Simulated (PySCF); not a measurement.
Distorted geometries of [Ra(CH3)3]−

[Ra(CH3)3]− (singlet). PySCF 2.14.0, RKS PBE0, Ra CRENBL with ECP78, C def2-SVP, H def2-SVP; non-relativistic Hamiltonian with scalar-relativistic core potentials where named; density fitting; no spin-orbit coupling. Relaxed geometry:

```xyz
13

Ra    0.0000    0.0000    0.6810
C     2.8299   -0.0045   -0.0051
H     3.1009    0.7337   -0.7933
H     3.4979    0.2506    0.8514
H     3.2184   -0.9782   -0.3814
C    -1.4110    2.4530   -0.0051
H    -2.1859    2.3186   -0.7933
H    -1.9660    2.9040    0.8514
H    -0.7621    3.2763   -0.3814
C    -1.4188   -2.4485   -0.0051
H    -0.9150   -3.0524   -0.7933
H    -1.5319   -3.1546    0.8514
H    -2.4563   -2.2981   -0.3814
```

Task: Order these distorted geometries by energy above the relaxed one, lowest first.
A.
```xyz
13

Ra    0.1340    0.1278    0.5480
C     2.8325   -0.0056   -0.1546
H     3.0911    0.6001   -0.7145
H     3.6495    0.4165    0.7356
H     3.5681   -0.9781   -0.2564
C    -1.6592    2.4636    0.0545
H    -2.4608    2.3868   -0.6327
H    -1.8556    2.9320    1.0799
H    -0.6791    3.0800   -0.6526
C    -1.4722   -2.3877   -0.2179
H    -0.9578   -3.2225   -0.7272
H    -1.6205   -3.1886    0.9538
H    -2.5702   -2.2243   -0.3198
```
B.
```xyz
13

Ra   -0.0360    0.0085    0.6979
C     2.8381   -0.0536   -0.0143
H     3.1104    0.7531   -0.7689
H     3.5347    0.2975    0.8668
H     3.1804   -0.9563   -0.3719
C    -1.4036    2.4663    0.0024
H    -2.2109    2.3231   -0.8091
H    -1.9633    2.9310    0.8331
H    -0.7233    3.2451   -0.3883
C    -1.4225   -2.4807   -0.0438
H    -0.8849   -3.0638   -0.7885
H    -1.5481   -3.1543    0.8556
H    -2.4709   -2.3160   -0.3748
```
C.
```xyz
13

Ra   -0.0576    0.0048    0.7338
C     2.8279   -0.0170   -0.1054
H     2.9953    0.8093   -0.7633
H     3.3658    0.4172    0.8816
H     3.2679   -1.0271   -0.3764
C    -1.3668    2.4228   -0.0306
H    -2.1214    2.3837   -0.8172
H    -1.8038    3.0050    0.9176
H    -0.7357    3.1800   -0.3764
C    -1.4635   -2.4559   -0.0682
H    -0.9095   -2.9542   -0.7809
H    -1.5960   -3.2908    0.8070
H    -2.4026   -2.4779   -0.3254
```

Result: B (0.28 eV), C (1.23 eV), A (4.31 eV).

Task: Which forces (eV/Å) act in the one that lies 4.31 eV up?

Result: 
```
Ra   -1.18  -0.66   0.02
C    -0.47 -12.11  13.25
H     4.99  11.20 -11.76
H    -2.21  -0.65  -1.16
H    -1.84   1.76  -0.55
C     4.59   0.84  -0.05
H    -1.53   0.23  -0.74
H     0.06   0.13  -1.43
H    -2.79  -1.21   2.25
C     0.27  -1.34   4.47
H    -0.71   0.04  -0.89
H     0.52   2.26  -2.50
H     0.30  -0.49  -0.90
```
Forces carry noise of the integration grid, about 0.01 to 0.03 eV/Å.

Timing: 4 timed runs behind this (inputs of 13 atoms) needed 5.3 s to 1.7 min of wall time each, on 2 threads of Arm Neoverse V1. The hosts were shared with other jobs, which can slow a run.
